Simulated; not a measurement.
Results of a calculation; reference values are marked as such.
All-electron atom: the radium ion Ra3+ in [Hg] 6p5.

Level of theory: Dirac Kohn-Sham, PBE, spin-unpolarised, spherical densities, finite nucleus; open shells fill j = l - 1/2 first; Fermi nuclear charge, rms radius 5.7211 fm (a radial shooting solver on a logarithmic mesh with Libxc functionals).

Energy parts (eV):
| part | energy |
|---|---|
| total | -681290.67 |
| kinetic | 815200.69 |
| electron-nucleus | -1739568.04 |
| Hartree | 255072.14 |
| exchange-correlation | -11995.46 |

Orbitals (lengths in bohr, moments of r in powers of bohr; r(max) is where P^2 peaks):
orbital  occ.  eigenvalue (eV)      <r^2>    r(max)      <r>  small-component weight
1s1/2       2        -103924.6  0.0002965  0.008784  0.01457                1.15e-01
2s1/2       2        -19100.87   0.004399   0.05190  0.06046                2.68e-02
2p1/2       2        -18406.03   0.003056   0.03743  0.04921                2.70e-02
2p3/2       4        -15331.06   0.004227   0.04586  0.05890                2.32e-02
3s1/2       2        -4755.482    0.02844    0.1462   0.1572                9.14e-03
3p1/2       2        -4436.928    0.02565    0.1357   0.1480                9.10e-03
3p3/2       4        -3737.002    0.03185    0.1525   0.1655                8.00e-03
3d3/2       4        -3219.120    0.02404    0.1177   0.1431                7.89e-03
3d5/2       6        -3073.952    0.02571    0.1223   0.1484                7.60e-03
4s1/2       2        -1184.699     0.1335    0.3265   0.3438                3.25e-03
4p1/2       2        -1042.615     0.1340    0.3229   0.3429                3.16e-03
4p3/2       4        -864.4344     0.1628    0.3561   0.3785                2.73e-03
4d3/2       4        -634.3868     0.1647    0.3450   0.3778                2.52e-03
4d5/2       6        -601.2808     0.1741    0.3547   0.3888                2.42e-03
4f5/2       6        -300.1885     0.1748    0.3059   0.3850                2.07e-03
4f7/2       8        -291.9567     0.1798    0.3103   0.3906                2.03e-03
5s1/2       2        -265.2656     0.6001    0.6900   0.7325                9.83e-04
5p1/2       2        -212.3467     0.6626    0.7142   0.7679                8.93e-04
5p3/2       4        -173.2468     0.8094    0.7867   0.8489                7.53e-04
5d3/2       4         -96.2015      1.087    0.8674   0.9771                5.68e-04
5d5/2       6         -90.6317      1.156    0.8925    1.008                5.38e-04
6s1/2       2         -57.8866      3.038     1.513    1.651                2.25e-04
6p1/2       2         -43.4101      3.835     1.668    1.851                1.78e-04
6p3/2       3         -37.1922      4.742     1.857    2.059                1.45e-04

The highest occupied level is 6p3/2 at -37.192 eV. For comparison, the ionisation energy in NIST's Atomic Spectra Database is 41 eV (theoretical). In exact Kohn-Sham theory the highest level is minus the ionisation energy, but local and semilocal functionals leave it too shallow, through self-interaction and a potential that decays too fast; potentials with the right tail come closer.

Beside tabulated values, note that spin-unpolarised runs miss the spin-polarisation part of the exchange energy of open shells.

Time and hardware: the run behind this took 0.23 s of wall time on one thread (processor not recorded).
